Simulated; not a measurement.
Neutral dubnium, configuration [Rn] 5f14 6d3 7s2.

Method: scalar-relativistic Kohn-Sham, PBE, spin-polarised, spherical densities, point nucleus; open shells are filled with parallel spins first (spin-orbit coupling, left out, can overturn this in heavy ions); hard spherical wall at 2.5 bohr; computed with a radial shooting solver on a logarithmic mesh with Libxc functionals.

Energy parts (eV):
| part | energy |
|---|---|
| total | -1075174.41 |
| kinetic | 1367704.29 |
| electron-nucleus | -2820875.86 |
| Hartree | 394511.10 |
| exchange-correlation | -16513.94 |

Orbitals (lengths in bohr, moments of r in powers of bohr; r(90%) holds 90 % of the orbital's charge):
| orbital | occ. | eigenvalue (eV) | r(90%) |
|---|---|---|---|
| 1s down | 1 | -162335.1 | 0.0207 |
| 1s up | 1 | -162335.1 | 0.0207 |
| 2s up | 1 | -32006.12 | 0.0727 |
| 2s down | 1 | -32005.97 | 0.0727 |
| 2p up | 3 | -24957.87 | 0.0743 |
| 2p down | 3 | -24957.74 | 0.0743 |
| 3s up | 1 | -8380.533 | 0.177 |
| 3s down | 1 | -8380.485 | 0.177 |
| 3p up | 3 | -6483.001 | 0.192 |
| 3p down | 3 | -6482.952 | 0.192 |
| 3d up | 5 | -5192.590 | 0.181 |
| 3d down | 5 | -5192.493 | 0.181 |
| 4s up | 1 | -2269.937 | 0.367 |
| 4s down | 1 | -2269.820 | 0.367 |
| 4p up | 3 | -1655.424 | 0.409 |
| 4p down | 3 | -1655.319 | 0.409 |
| 4d up | 5 | -1163.659 | 0.431 |
| 4d down | 5 | -1163.533 | 0.431 |
| 4f up | 7 | -682.7470 | 0.429 |
| 4f down | 7 | -682.6258 | 0.429 |
| 5s up | 1 | -515.8339 | 0.724 |
| 5s down | 1 | -515.5310 | 0.724 |
| 5p up | 3 | -316.4656 | 0.837 |
| 5p down | 3 | -316.2093 | 0.838 |
| 5d up | 5 | -144.2485 | 0.983 |
| 5d down | 5 | -144.0080 | 0.982 |
| 6s up | 1 | -51.9110 | 1.59 |
| 6s down | 1 | -50.7184 | 1.58 |
| 6p up | 3 | -5.2894 | 1.84 |
| 6p down | 3 | -3.3155 | 1.84 |
| 5f up | 7 | 11.5559 | 1.43 |
| 5f down | 7 | 12.2182 | 1.41 |
| 6d up | 3 | 38.7692 | 2.00 |
| 6d down | 0 | 41.2046 | 2.00 |
| 7s up | 1 | 61.5184 | 2.12 |
| 7s down | 1 | 63.5759 | 2.12 |
| 6f up | 0 | 90.9163 | 2.10 |
| 6f down | 0 | 93.1759 | 2.10 |
| 7p up | 0 | 101.6673 | 2.16 |
| 7p down | 0 | 103.3609 | 2.16 |
| 7d up | 0 | 153.7413 | 2.18 |
| 7d down | 0 | 155.2964 | 2.18 |

The highest occupied level is 7s down at 63.576 eV. The configuration is held as typed, so some empty levels lie below it. The pressure on the wall is 5720 GPa. Summed over all electrons, <r^2> = 52.23 bohr^2, which gives a Langevin (diamagnetic) susceptibility term of -41.4 x 10^-6 cm^3/mol. Spin moment in Bohr magnetons: 3. The density falls to 0.001 e/bohr^3 at r = 2.45 bohr.

The calculation behind this took 0.5 s (wall time) on one thread (processor not recorded).
